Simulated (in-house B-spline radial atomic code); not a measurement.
Ionisation energies along the 32-electron series, configuration [Ar] 3d10 4s2 4p2, as differences of self-consistent energies. NIST's values go from ground level to ground level; the uncertainty of those that are theory runs from under 0.1 % in few-electron ions to several per cent in heavy many-electron ones. Computed with an all-electron radial atomic-structure program (B-spline basis): non-relativistic Hartree-Fock, average of the configuration, point nuclei.

This level leaves out relativity, spin-orbit splitting included, which matters for heavy ions.

| ion | configuration after | ionisation energy (eV) | IE/(q+1)² (eV) | -ε less Coulomb ΔSCF (eV) | tabulated value (eV) | computed minus tabulated (eV) |
| --- | --- | --- | --- | --- | --- | --- |
| Pu62+ | [Ar] 3d10 4s2 4p1 | 4055.6 | 1.0218 | 0.37508 | 4496 | -440 |
| Am63+ | [Ar] 3d10 4s2 4p1 | 4174.9 | 1.0193 | 0.37573 | 4642 | -467 |
| Cm64+ | [Ar] 3d10 4s2 4p1 | 4296.0 | 1.0168 | 0.37636 | 4791 | -495 |
| Bk65+ | [Ar] 3d10 4s2 4p1 | 4418.7 | 1.0144 | 0.37698 | 4940 | -521 |
| Cf66+ | [Ar] 3d10 4s2 4p1 | 4543.1 | 1.0121 | 0.37759 | 5100 | -557 |
| Es67+ | [Ar] 3d10 4s2 4p1 | 4669.2 | 1.0098 | 0.37819 | 5260 | -591 |
| Fm68+ | [Ar] 3d10 4s2 4p1 | 4797.1 | 1.0076 | 0.37877 | 5420 | -623 |
| Md69+ | [Ar] 3d10 4s2 4p1 | 4926.6 | 1.0054 | 0.37934 | 5580 | -653 |

Cost: 16 timed runs behind this took 0.04 to 0.07 s of wall time each (median 0.07 s), on one thread (processor not recorded).
